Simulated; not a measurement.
Reaction (formal exchange of groups at a C–C bond): `CC(=O)CC=O` + `BB(C)C` → `BB(C)CC` + `O=CCC=O`

Isolated molecules relaxed with PBE0-D4/def2-TZVP; ΔE leaves out vibrations. CBS: MP2 limit from def2 TZ/QZ plus the TZ coupled-cluster correction, frozen cores. Each species was taken in one conformer, which may not be the lowest.

```
     species  HF/CBS(def2) energy (Eh)
`CC(=O)CC=O`                -304.82142
    `BB(C)C`                -129.78736
   `BB(C)CC`                -168.83439
   `O=CCC=O`                -265.75726
```

Q: Work out ΔE.

A: ΔE = (-168.83439) + (-265.75726) − (-304.82142) − (-129.78736) = 0.01713 Eh = +0.47 eV. CCSD(T)/CBS gives +0.45 eV.

Largest T1 diagnostic among the species: 0.016.

Wall times of runs on species here: PBE0-D4/def2-TZVP vibrational analysis (3 runs), 1.9 to 5.7 min each. They ran on 2 to 4 threads of Arm Neoverse V2 or Intel Xeon 6975P-C (where recorded). Some shared hosts; development build.
